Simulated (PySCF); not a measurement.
In(H)2(Cl)(NH3) (ClH₅InN), SMILES N.[Cl][InH2] (of its parts, which are bonded in the computed structure), neutral, multiplicity 1. Atoms are numbered in the order given.

```xyz
8

In     0.4352     0.4550     0.0000
H      0.8699     1.0103     1.5784
H      0.8699     1.0103    -1.5784
Cl    -0.1602    -1.9101     0.0000
N     -1.9258     0.8232     0.0000
H     -2.3163     1.2768    -0.8278
H     -2.3163     1.2768     0.8278
H     -2.2264    -0.1573     0.0000
```

The structure is a stationary point at B3LYP-D3(BJ)/def2-SVP. The def2 effective core potentials stand for the cores of In; spin–orbit coupling is left out.

Method: PySCF 2.14.0 with TDDFT-M06-2X/def2-SVPD.

Vertical excitations. Isolated molecule, no solvent. State labels are in the subgroup Cs.

Computed lowest excited states:
```json
[
 {"state": "S1", "symmetry": "A\"", "energy (eV)": "6.13", "λ (nm)": "202", "f": "0.019", "main pairs": "HOMO→LUMO 64 %, HOMO→LUMO+1 31 %"},
 {"state": "S2", "symmetry": "A\"", "energy (eV)": "6.68", "λ (nm)": "186", "f": "0.006", "main pairs": "HOMO→LUMO+2 34 %, HOMO→LUMO+1 33 %, HOMO→LUMO 20 %"},
 {"state": "S3", "symmetry": "A'", "energy (eV)": "6.85", "λ (nm)": "181", "f": "0.009", "main pairs": "HOMO−1→LUMO+1 46 %, HOMO−1→LUMO 33 %"},
 {"state": "S4", "symmetry": "A\"", "energy (eV)": "7.14", "λ (nm)": "174", "f": "0.015", "main pairs": "HOMO−3→LUMO 32 %, HOMO−3→LUMO+1 21 %, HOMO→LUMO+1 12 %, HOMO→LUMO+3 11 %"},
 {"state": "S5", "symmetry": "A'", "energy (eV)": "7.17", "λ (nm)": "173", "f": "0.060", "main pairs": "HOMO−1→LUMO 36 %, HOMO−2→LUMO 21 %, HOMO−1→LUMO+1 16 %, HOMO−1→LUMO+2 16 %"},
 {"state": "S6", "symmetry": "A\"", "energy (eV)": "7.21", "λ (nm)": "172", "f": "0.016", "main pairs": "HOMO→LUMO+2 42 %, HOMO−3→LUMO 25 %, HOMO→LUMO+1 17 %, HOMO−3→LUMO+1 7 %"},
 {"state": "S7", "symmetry": "A'", "energy (eV)": "7.24", "λ (nm)": "171", "f": "0.144", "main pairs": "HOMO−2→LUMO 54 %, HOMO−1→LUMO 19 %, HOMO−2→LUMO+1 14 %"},
 {"state": "S8", "symmetry": "A\"", "energy (eV)": "7.56", "λ (nm)": "164", "f": "0.251", "main pairs": "HOMO→LUMO+3 62 %, HOMO−3→LUMO 17 %"},
 {"state": "S9", "symmetry": "A'", "energy (eV)": "7.85", "λ (nm)": "158", "f": "0.245", "main pairs": "HOMO−2→LUMO+1 51 %, HOMO−2→LUMO 15 %, HOMO−2→LUMO+2 11 %"},
 {"state": "S10", "symmetry": "A\"", "energy (eV)": "7.91", "λ (nm)": "157", "f": "0.016", "main pairs": "HOMO−3→LUMO+1 32 %, HOMO→LUMO+3 23 %, HOMO−3→LUMO+2 21 %, HOMO−3→LUMO 12 %"},
 {"state": "T1", "symmetry": "A\"", "energy (eV)": "5.78", "λ (nm)": "215", "f": "0", "main pairs": "HOMO→LUMO+1 40 %, HOMO→LUMO 35 %, HOMO→LUMO+3 10 %"},
 {"state": "T2", "symmetry": "A\"", "energy (eV)": "6.34", "λ (nm)": "195", "f": "0", "main pairs": "HOMO→LUMO+3 35 %, HOMO→LUMO 30 %, HOMO−3→LUMO+3 8 %, HOMO→LUMO+2 6 %"},
 {"state": "T3", "symmetry": "A'", "energy (eV)": "6.48", "λ (nm)": "191", "f": "0", "main pairs": "HOMO−1→LUMO+1 39 %, HOMO−1→LUMO 27 %, HOMO−2→LUMO+1 8 %"},
 {"state": "T4", "symmetry": "A\"", "energy (eV)": "6.53", "λ (nm)": "190", "f": "0", "main pairs": "HOMO→LUMO+2 36 %, HOMO→LUMO+1 16 %, HOMO→LUMO+3 13 %, HOMO−3→LUMO+3 12 %"}
]
```
Triplets are in the Tamm–Dancoff approximation, which puts them higher than full response would, so one can lie above its singlet here.
